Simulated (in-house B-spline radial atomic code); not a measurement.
Settings and results of a run for Fm VII (Fm6+). Method: scalar-relativistic (X2C) TPSS, spin-polarised, spherical fractional occupations, Fermi nucleus of rms radius 5.88517 fm. Calculated with an all-electron radial atomic-structure program (B-spline basis).

Command:
```bash
python run_scf.py task.json out
```
Settings (nuclear radius in fm, mass in u):
```
Z                100
configuration    [Rn] 5f8
hamiltonian      x2c
method           tpss,tpss
spin_polarised   True
nucleus          fermi
rms_radius       5.88517
atomic_mass      257.09511
speed_of_light   137.035999084
```

Output (hartree, bohr):
```
 radial grid: 68 intervals, B-splines of order 8, outer radius 28.6567 bohr

 iter        energy (Eh)    residual
    1      -34733.739363    1.44e-01
    2      -34733.745112    2.56e-03
    3      -34733.745184    7.72e-04
    4      -34733.745185    3.48e-04
    5      -34733.745185    3.50e-05
    6      -34733.745185    8.68e-06
    7      -34733.745185    3.51e-06
    8      -34733.745185    1.78e-06
    9      -34733.745185    7.56e-07

 total energy                    -34733.74518
 kinetic                           44776.9488
 electron-nucleus                 -91494.9824
 Hartree                           12550.3477
 exchange-correlation               -566.0594

 orbital      occ     eigenvalue          <r>       <r^2>       <1/r>       r_max
 1s up      1.000     -5217.9641    0.0110048 0.000178342     170.977    0.005798
 1s down    1.000     -5217.9642    0.0110048 0.000178342     170.977    0.005798
 2s up      1.000     -1010.2278    0.0491829  0.00294517      41.535     0.04199
 2s down    1.000     -1010.2274    0.0491827  0.00294515     41.5351     0.04199
 2p up      3.000      -821.6476    0.0471094  0.00274406     27.8166     0.03604
 2p down    3.000      -821.6470    0.0471092  0.00274403     27.8166     0.03604
 3s up      1.000      -264.2856     0.129322   0.0193187     14.3901      0.1205
 3s down    1.000      -264.2517     0.129312    0.019316     14.3919      0.1205
 3p up      3.000      -212.6736     0.134873   0.0212435     10.8295      0.1245
 3p down    3.000      -212.6356     0.134862   0.0212404     10.8307      0.1245
 3d up      5.000      -169.7033      0.12456   0.0181344     9.61414      0.1027
 3d down    5.000      -169.6722     0.124547   0.0181306     9.61515      0.1027
 4s up      1.000       -72.9557     0.279142   0.0881422     6.01241      0.2675
 4s down    1.000       -72.9346     0.279194   0.0881703     6.00993      0.2676
 4p up      3.000       -56.0310     0.302678    0.104207     4.79623      0.2882
 4p down    3.000       -56.0155     0.302703    0.104214     4.79496      0.2883
 4d up      5.000       -39.8513     0.314856    0.114057     4.22729      0.2923
 4d down    5.000       -39.8323     0.314832     0.11402     4.22674      0.2923
 5s up      1.000       -19.2905     0.567977    0.360683     2.67001       0.545
 5s down    1.000       -19.1885     0.566633    0.359036     2.67979      0.5442
 5p up      3.000       -13.8382     0.638926    0.457997     2.17709      0.6062
 5p down    3.000       -13.7019     0.637164    0.455659     2.18598      0.6048
 4f up      7.000       -24.0958     0.304918    0.107972     3.86728      0.2498
 4f down    7.000       -24.0595     0.304855     0.10789     3.86715      0.2499
 5d up      5.000        -8.3188     0.736203    0.614066     1.81431      0.6773
 5d down    5.000        -8.1519     0.734796    0.612396     1.82087      0.6748
 6s up      1.000        -5.1742      1.18938     1.57315     1.16221       1.115
 6s down    1.000        -5.0391      1.20118     1.60448     1.14637       1.121
 6p up      3.000        -3.7037      1.41269     2.22214    0.928281       1.307
 6p down    3.000        -3.6098      1.43114     2.27962    0.912086       1.318
 5f up      7.000        -3.3126     0.961543       1.081     1.35037      0.8004
 5f down    1.000        -3.1431     0.973567     1.11367     1.33965      0.7995
```


One-electron X2C: radii and densities carry no picture-change correction, so inner-shell <1/r> comes out high (for 1s by about 2 % at Z = 33, 5 % at 54, 10 % at 75, 30 % at 118) and <r> low.

Cost: the calculation behind this took 0.39 s of wall time on one thread (processor not recorded).
